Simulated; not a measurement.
Species: Bk+. Configuration: [Rn] 5f9 7s1. Calculated with a radial shooting solver on a logarithmic mesh with Libxc functionals: Dirac Kohn-Sham, PBE, spin-unpolarised, spherical densities, point nucleus; open shells fill j = l - 1/2 first.

Normalised radial functions P(r) = r R(r) (large component), r in bohr:

r            7s1/2
0.0007114   0.0213
0.0008348   0.0235
0.0009797   0.0258
0.001141    0.0282
0.001338    0.0307
0.001571    0.0334
0.001843    0.0360
0.002163    0.0386
0.002538    0.0410
0.002979    0.0432
0.003496    0.0448
0.004102    0.0458
0.004775    0.0458
0.005604    0.0446
0.006576    0.0419
0.007717    0.0373
0.009056    0.0304
0.01063     0.0212
0.01247     0.0094
0.01464    -0.0046
0.01718    -0.0203
0.01999    -0.0358
0.02346    -0.0509
0.02754    -0.0625
0.03231    -0.0679
0.03792    -0.0641
0.0445     -0.0492
0.05222    -0.0228
0.06128     0.0127
0.07191     0.0509
0.08372     0.0810
0.09825     0.0951
0.1153      0.0819
0.1353      0.0386
0.1588     -0.0260
0.1863     -0.0911
0.2187     -0.1290
0.2566     -0.1165
0.3011     -0.0485
0.3505      0.0486
0.4114      0.1443
0.4827      0.1865
0.5665      0.1457
0.6648      0.0280
0.7801     -0.1236
0.9155     -0.2477
1.074      -0.2925
1.261      -0.2354
1.468      -0.0967
1.722       0.1030
2.021       0.3104
2.372       0.4810
2.784       0.5841
3.267       0.6076
3.833       0.5569
4.498       0.4525
5.279       0.3250
6.146       0.2098
7.212       0.1141
8.463       0.0520
9.932       0.0194
11.65       0.0058

7s1/2: eigenvalue -9.241 eV, 6 radial nodes at r = 0.0139, 0.0581, 0.149, 0.326, 0.685, 1.59 bohr, <r> = 3.63 bohr, 90 % of the charge inside 5.27 bohr.

Run time: the run behind this took 0.22 s of wall time on one thread (processor not recorded).
